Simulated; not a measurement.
Results of a calculation; reference values are marked as such.
Kinetic energies: the exact non-interacting value of the Kohn-Sham orbitals and orbital-free approximations, as 100 (|E| - |E exact|)/|E exact|, negative where the magnitude is too small. Species: Tc2+ [Kr] 4d5; Cn [Rn] 5f14 6d10 7s2; N3+ [He] 2s2; Mc [Rn] 5f14 6d10 7s2 7p3; Br24+ [Ne] 3s1. Code: a radial shooting solver on a logarithmic mesh with Libxc functionals. Model: non-relativistic Kohn-Sham, LDA (Slater exchange, Perdew-Wang correlation), spin-polarised, spherical densities, point nucleus. Every spin shell is full or empty, so the densities are truly spherical. Functionals are evaluated on that one density, not self-consistently.

| functional | Tc2+ | Cn | N3+ | Mc | Br24+ |
|---|---|---|---|---|---|
| exact (hartree) | 4198.71 | 40921.3 | 50.5257 | 43567.1 | 2194.92 |
| Thomas-Fermi | -5.53 | -4.13 | -10.62 | -4.10 | -6.47 |
| von Weizsacker | -56.34 | -68.42 | -10.19 | -68.70 | -43.83 |
| TF + vW | +38.13 | +27.45 | +79.19 | +27.20 | +49.70 |
| TF + vW/9 | -0.68 | -0.62 | -0.64 | -0.63 | -0.23 |
| TF + vW/5 | +3.20 | +2.18 | +7.34 | +2.16 | +4.76 |
| LC94 | +0.07 | +0.04 | -0.61 | +0.03 | +0.45 |
| APBEK | +0.13 | +0.05 | -0.58 | +0.04 | +0.53 |
| Perdew 92 | -0.67 | -0.62 | -0.62 | -0.62 | -0.22 |
| LKT | +20.33 | +14.02 | +51.00 | +13.88 | +28.34 |
| PG1 | +16.02 | +10.89 | +43.75 | +10.78 | +23.01 |
| DePristo-Kress | -0.07 | -0.20 | -1.95 | -0.21 | +0.42 |
| Ernzerhof | -0.38 | -0.45 | +1.32 | -0.45 | +0.45 |

Run times: 5 timed runs behind this took 0.12 to 0.72 s of wall time each (median 0.31 s), on one thread (processor not recorded).
